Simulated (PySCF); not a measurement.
Level of theory: geometry from GFN2-xTB, NMR shieldings at PBE0/pcSseg-1/GIAO, in PySCF 2.14 (no relativistic terms, no solvent, a single conformation, equivalent nuclei averaged).

Shifts are taken against calculated references (same method and geometry level): ¹H (σref 31.72) and ¹³C (σref 186.93) vs TMS. Shifts are as computed. Against solution values, carbons near 30 ppm lie about +3 ppm off and those near 130 ppm about +5 ppm. Of 1211 compounds with measured shifts, 218 miss one by over three times the rms of a fit or turn the order of signals round; such compounds aren't used in these exercises.

Problem. Order these molecules by the shift of their most deshielded carbon, lowest δ first.
A. C=C(C)[C@@H]1O[Si@@H](Cl)OC1=O
B. FC(F)(F)C1=C[SiH2]C=C1
C. C=C(C=O)[Si@H](Cl)OC(C)=O
D. C#C/C=C(/C)[Si](F)(F)F
E. C=CCC#C[Si](F)(F)F

Solution. E (139.1 ppm, alkene CH), D (148.7 ppm, fully substituted alkene carbon), B (157.1 ppm, fully substituted alkene carbon), A (174.0 ppm, carbonyl carbon), C (201.9 ppm, aldehyde carbonyl carbon).

Problem. Order these molecules by the shift of their most deshielded carbon-bound hydrogen, lowest δ first.
A. C=C(C=O)[Si@H](Cl)OC(C)=O
B. C#C/C=C(/C)[Si](F)(F)F
C. C#C/C(=C\[SiH3])C(F)(F)F
D. C=C(C)[C@@H]1O[Si@@H](Cl)OC1=O
E. C=CCC#C[Si](F)(F)F

Solution. D (5.37 ppm, hydrogen on a terminal =CH2 carbon), E (6.06 ppm, hydrogen on an alkene CH), B (6.48 ppm, hydrogen on an alkene CH), C (7.36 ppm, hydrogen on an alkene CH), A (9.69 ppm, hydrogen on an aldehyde carbonyl carbon).

Problem. How many ¹³C and ¹H signals does each give (equivalence by symmetry and fast rotation, but not about amide C–N or C=N bonds)? `C=C(C=O)[Si@H](Cl)OC(C)=O`, `C=C(C)[C@@H]1O[Si@@H](Cl)OC1=O`, `C#C/C=C(/C)[Si](F)(F)F`, `FC(F)(F)C1=C[SiH2]C=C1`, `C=CCC#C[Si](F)(F)F`, `C#C/C(=C\[SiH3])C(F)(F)F`

Solution. C=C(C=O)[Si@H](Cl)OC(C)=O: 5 C, 5 H; C=C(C)[C@@H]1O[Si@@H](Cl)OC1=O: 5 C, 5 H; C#C/C=C(/C)[Si](F)(F)F: 5 C, 3 H; FC(F)(F)C1=C[SiH2]C=C1: 5 C, 4 H; C=CCC#C[Si](F)(F)F: 5 C, 4 H; C#C/C(=C\[SiH3])C(F)(F)F: 5 C, 3 H.

Time and hardware: 6 timed runs behind this (PBE0/pcSseg-1 NMR shielding; inputs of 14 to 17 atoms) needed 45 s to 1.8 min of wall time each (median 84 s), on one thread of various AMD EPYC, Arm Neoverse and Intel Xeon processors. The hosts were shared, so the times are rough.
